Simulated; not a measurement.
Molecule: ammonium with 4 NH3, N5H16, net charge 1, singlet state. It need not be the lowest isomer of its formula. SMILES: N.N.N.N.[NH4+]
Geometry from a B3LYP-D3(BJ)/def2-TZVP optimisation:
```xyz
21

N      0.0001    -0.0001    -0.0001
H     -1.0359    -0.0357    -0.1296
H      0.3428     0.9663    -0.1993
H      0.2370    -0.2576     0.9842
H      0.4563    -0.6734    -0.6556
N      0.9686     2.7311    -0.5629
H      0.7146     3.0471    -1.4943
H      0.5916     3.4159     0.0857
H      1.9799     2.8028    -0.5010
N     -2.9274    -0.1006    -0.3660
H     -3.4128     0.5769     0.2147
H     -3.2038     0.0917    -1.3243
H     -3.3153    -1.0098    -0.1320
N      0.6694    -0.7275     2.7815
H      1.6648    -0.6561     2.9709
H      0.2043    -0.1309     3.4594
H      0.4018    -1.6812     3.0065
N      1.2894    -1.9029    -1.8525
H      2.2801    -2.0184    -1.6602
H      0.8771    -2.8299    -1.8031
H      1.2173    -1.6076    -2.8218
```
Charge +1, spin multiplicity 1.

Quantity: vertical ionisation energy (to the doublet state of charge +2; each state is the SCF solution reached for its spin; the molecule has degenerate orbitals, so one determinant may break the symmetry), in eV. Correlated levels leave the core frozen unless marked. Open shells are spin-unrestricted. Spin-orbit coupling is left out. Non-relativistic. 

| level | program | vertical ionisation energy (eV) |
|---|---|---|
| HF/aug-cc-pVDZ | unnamed code | 13.29 |
| HF/aug-cc-pVTZ | unnamed code | 13.27 |
| SVWN5/def2-TZVPD | unnamed code | 12.75 |
| PBE/def2-TZVPD | unnamed code | 12.61 |
| r2SCAN/def2-TZVPD | unnamed code | 12.84 |
| B3LYP/def2-TZVPD | unnamed code | 13.31 |
| PBE0/def2-TZVPD | unnamed code | 13.42 |
| BHLYP/def2-TZVPD | unnamed code | 14.12 |
| CAM-B3LYP/def2-TZVPD | unnamed code | 14.01 |
| wB97M-V/def2-TZVPD | unnamed code | 14.27 |
| wB97X-V/def2-TZVPD | unnamed code | 14.33 |
| B2PLYP/def2-TZVPD | unnamed code | 13.76 |
| MP2/aug-cc-pVDZ | unnamed code | 14.66 |
| RI-MP2/aug-cc-pVTZ | unnamed code | 14.82 |
| SCS-MP2/aug-cc-pVDZ | unnamed code | 14.60 |
| CCSD/aug-cc-pVDZ | unnamed code | 14.47 |
| CCSD(T)/aug-cc-pVDZ | unnamed code | 14.50 |
